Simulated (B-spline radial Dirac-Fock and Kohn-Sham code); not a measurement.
# Binding energies of Lr at several levels of theory

System: the free lawrencium atom in the configuration 1s2 2s2 2p6 3s2 3p6 3d10 4s2 4p6 4d10 4f14 5s2 5p6 5d10 5f13 6s2 6p6 6d1 7s2 7p1 (not the ground configuration).

The density-functional columns are spherical, spin-unpolarised Dirac-Kohn-Sham results without Breit or QED terms: −ε is minus the orbital energy of the initial state and ΔSCF the difference of two total energies. The reference in the last column comes from ΔSCF Dirac-Fock with Breit, self-energy and vacuum polarisation, finite nucleus, configuration average. All numbers are from a B-spline atomic structure program, in eV; a selection of levels is shown. The Kohn-Sham columns are given as differences from the reference. For the 1s level of heavy atoms much of the gap between ΔSCF and the reference is the Breit and QED part, -1104.4 eV here; for other levels the error of the functional can be larger.

| level | LDA −ε − DF | LDA ΔSCF − DF | Dirac-Fock |
| --- | --- | --- | --- |
| K (1s) | +179.9 | +1117.7 | 152971.2 |
| L1 (2s) | -179.0 | +2.9 | 30106.6 |
| L2 (2p1/2) | -78.3 | +166.5 | 29117.2 |
| L3 (2p3/2) | -156.3 | +16.1 | 22372.4 |
| M1 (3s) | -128.1 | -75.1 | 7949.7 |
| M2 (3p1/2) | -96.7 | -38.1 | 7496.5 |
| M3 (3p3/2) | -103.0 | -56.2 | 5885.3 |
| M4 (3d3/2) | -76.6 | -18.9 | 5193.3 |
| M5 (3d5/2) | -81.2 | -27.1 | 4894.4 |
| N1 (4s) | -77.1 | -55.4 | 2200.1 |
| N2 (4p1/2) | -64.1 | -42.1 | 1987.7 |
| N3 (4p3/2) | -62.6 | -43.7 | 1541.0 |
| N4 (4d3/2) | -46.4 | -27.1 | 1210.0 |
| N5 (4d5/2) | -46.1 | -27.6 | 1132.1 |
| O1 (5s) | -30.9 | -20.6 | 534.6 |
| O2 (5p1/2) | -24.6 | -14.5 | 443.8 |
| O3 (5p3/2) | -27.2 | -18.2 | 327.3 |
| O4 (5d3/2) | -17.1 | -8.5 | 193.4 |
| O5 (5d5/2) | -17.2 | -8.8 | 176.0 |
| O6,7 (5f) | -4.6 | +2.4 | 23.80 |
| P1 (6s) | -9.9 | -3.7 | 87.17 |
| P2 (6p1/2) | -5.5 | +0.3 | 56.51 |
| P3 (6p3/2) | -4.7 | +0.5 | 36.19 |
| P4,5 (6d) | -2.6 | +1.1 | 6.97 |
| Q1 (7s) | -1.3 | +1.8 | 8.60 |
| Q2,3 (7p) | -1.7 | +0.5 | 3.94 |

Values without a named source are computed, but for edge energies of neutral atoms, which are taken from tables.
